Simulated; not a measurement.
CHBBrFO (`FC1(Br)BO1`). The species carries charge 0 and has multiplicity 1.

Cartesian coordinates in Å:
```
F 1.6176 0.5610 0.2869
C 0.5120 -0.1410 0.0191
Br 0.9577 -1.9655 -0.3194
B -0.8326 0.4855 -0.2278
O -0.5112 0.0500 1.0047
H -1.7435 1.0100 -0.7636
```

(1) List the harmonic frequencies (cm⁻¹, unscaled) at PBE0-D4/def2-TZVP. (Best estimate.)

(2) Is this a minimum?

(3) Give the ideal-gas thermochemistry at 298.15 K and 1 bar (rigid rotor, harmonic oscillator; point group C1, symmetry number 1).

Results:

(1) The program gave: 258, 322, 337, 481, 573, 784, 798, 900, 1042, 1270, 1445, 2785.

(2) Yes, all 12 modes are real.

(3) Zero-point energy 65.8 kJ/mol; H(298) − E = 80.7 kJ/mol; entropy 307.9 J/(mol·K), of which translation 170.4, rotation 112.0, vibration 25.5; G(298) − E = -11.1 kJ/mol.

Wall-clock times of runs on this molecule (6 atoms): PBE0-D4/def2-TZVP relaxation, 42 s; PBE0-D4/def2-TZVP vibrational analysis, 2.2 min. They ran on 2 threads of Arm Neoverse V1. The hosts were shared, and the program was a development build.
